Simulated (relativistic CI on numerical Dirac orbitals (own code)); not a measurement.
Mc111+: computed level list

These numbers are calculated, not measured: Dirac-Coulomb-Breit CI, orbitals from a KLI potential per configuration, model QED, unscaled Slater integrals (own radial code, finite nucleus).

Configuration list (outside the closed core 1s2): 2s2, 2s 2p, 2p2, 2p 3s, 2s 3s, 2p 3p, 2s 3p, 2s 3d, 2s 4s, 2s 4p, 2s 4d, 2s 4f, 3s2, 3s 3p, 3p2. Levels of other configurations are missing.

| No. | Configuration | Term | J | E (eV) | % | Landé g | Lifetime (s) |
| --- | --- | --- | --- | --- | --- | --- | --- |
| 1 | 2s2 | 1S | 0 | 0.0 | 97 |  |  |
| 2 | 2s 2p | 3P° | 0 | 240.4 | 100 |  |  |
| 3 | 2s 2p | 3P° | 1 | 276.0 | 67 | 1.183 | 3.34e-10 |
| 4 | 2p2 | 3P | 0 | 768.3 | 65 |  | 9.81e-12 |
| 5 | 2s 2p | 3P° | 2 | 13693.5 | 100 | 1.392 | 1.05e-13 |
| 6 | 2s 2p | 1P° | 1 | 13872.1 | 67 | 1.084 | 5.58e-16 |
| 7 | 2p2 | 3P | 1 | 14094.7 | 100 | 1.422 | 7.40e-16 |
| 8 | 2p2 | 1D | 2 | 14100.9 | 66 | 1.059 | 7.60e-16 |
| 9 | 2p2 | 3P | 2 | 27624.8 | 66 | 1.239 | 3.74e-16 |
| 10 | 2p2 | 1S | 0 | 27755.8 | 67 |  | 3.60e-16 |
| 11 | 2s 3s | 3S | 1 | 34318.2 | 100 | 1.892 | 2.87e-16 |
| 12 | 2s 3s | 1S | 0 | 34407.8 | 98 |  | 3.57e-16 |
| 13 | 2s 3p | 3P° | 1 | 34428.1 | 64 | 1.224 | 2.14e-16 |
| 14 | 2s 3p | 3P° | 0 | 34443.8 | 99 |  | 1.70e-14 |
| 15 | 2p 3s | 3P° | 0 | 34615.7 | 99 |  | 3.68e-16 |
| 16 | 2p 3s | 3P° | 1 | 34619.2 | 65 | 1.225 | 3.11e-16 |
| 17 | 2p 3p | 3D | 1 | 34638.6 | 74 | 0.558 | 1.40e-16 |
| 18 | 2p 3p | 3P | 0 | 34797.1 | 66 |  | 1.32e-16 |
| 19 | 2s 3p | 3P° | 2 | 38434.7 | 100 | 1.431 | 3.59e-15 |
| 20 | 2s 3p | 1P° | 1 | 38452.0 | 67 | 1.152 | 4.46e-16 |
| 21 | 2s 3d | 3D | 2 | 38483.2 | 61 | 1.033 | 7.29e-17 |
| 22 | 2s 3d | 3D | 1 | 38484.8 | 100 | 0.488 | 7.75e-17 |
| 23 | 2p 3p | 3D | 2 | 38696.3 | 50 | 1.096 | 8.06e-16 |
| 24 | 2p 3p | 3P | 1 | 38700.3 | 50 | 1.483 | 6.11e-16 |
| 25 | 2s 3d | 3D | 3 | 39277.8 | 100 | 1.276 | 9.94e-17 |
| 26 | 2s 3d | 1D | 2 | 39303.8 | 62 | 1.045 | 9.67e-17 |
| 27 | 2s 4s | 3S | 1 | 45638.0 | 100 | 1.908 | 4.70e-16 |
| 28 | 2s 4s | 1S | 0 | 45670.3 | 100 |  | 4.91e-16 |
| 29 | 2s 4p | 3P° | 1 | 45679.3 | 67 | 1.240 | 3.38e-16 |
| 30 | 2s 4p | 3P° | 0 | 45683.6 | 100 |  | 8.70e-16 |
| 31 | 2s 4p | 3P° | 2 | 47324.6 | 100 | 1.445 | 3.60e-15 |
| 32 | 2s 4p | 1P° | 1 | 47329.1 | 67 | 1.176 | 6.67e-16 |
| 33 | 2s 4d | 3D | 2 | 47343.6 | 61 | 1.046 | 1.69e-16 |
| 34 | 2s 4d | 3D | 1 | 47343.6 | 100 | 0.508 | 1.72e-16 |
| 35 | 2s 4d | 3D | 3 | 47683.8 | 100 | 1.290 | 2.26e-16 |
| 36 | 2s 4f | 3F° | 3 | 47693.4 | 57 | 1.004 | 4.04e-16 |
| 37 | 2s 4d | 1D | 2 | 47693.9 | 61 | 1.064 | 2.22e-16 |
| 38 | 2s 4f | 3F° | 2 | 47696.0 | 100 | 0.666 | 4.04e-16 |
| 39 | 2s 4f | 3F° | 4 | 47850.4 | 100 | 1.212 | 4.39e-16 |
| 40 | 2s 4f | 1F° | 3 | 47853.3 | 57 | 1.031 | 4.41e-16 |
| 41 | 2p 3s | 3P° | 2 | 48201.8 | 100 | 1.414 | 2.97e-16 |
| 42 | 2p 3s | 1P° | 1 | 48222.4 | 67 | 1.064 | 1.94e-16 |
| 43 | 2p 3p | 3D | 2 | 48282.3 | 50 | 1.081 | 1.19e-16 |
| 44 | 2p 3p | 3P | 1 | 48286.5 | 50 | 1.397 | 1.19e-16 |
| 45 | 2p 3p | 3D | 3 | 52265.7 | 100 | 1.265 | 3.25e-16 |

Energies count from the lowest computed level; ° marks odd parity; lifetimes are radiative, by E1, M1, E2, M2 decay to levels of this space only; some are left blank where a channel outside the calculation adds to the decay or the decay crosses a small, uncertain gap.

The mean weight of the leading LS term, summed over parents, in these 45 levels is 80 %, and that of the leading jj configuration (from the same eigenvectors) 100 %, so jj coupling describes them better and the LS labels are nominal.

At this charge energies of transitions that change n are usually good to better than 1 %, and those within a shell (Δn = 0) to a few per cent.

LS names give the leading component of a level, which can be under half, so a name can repeat, a term be missing and a line seem to break the LS rules.

Time and hardware: the calculation behind this took 1.4 s of wall time on one thread (processor not recorded).
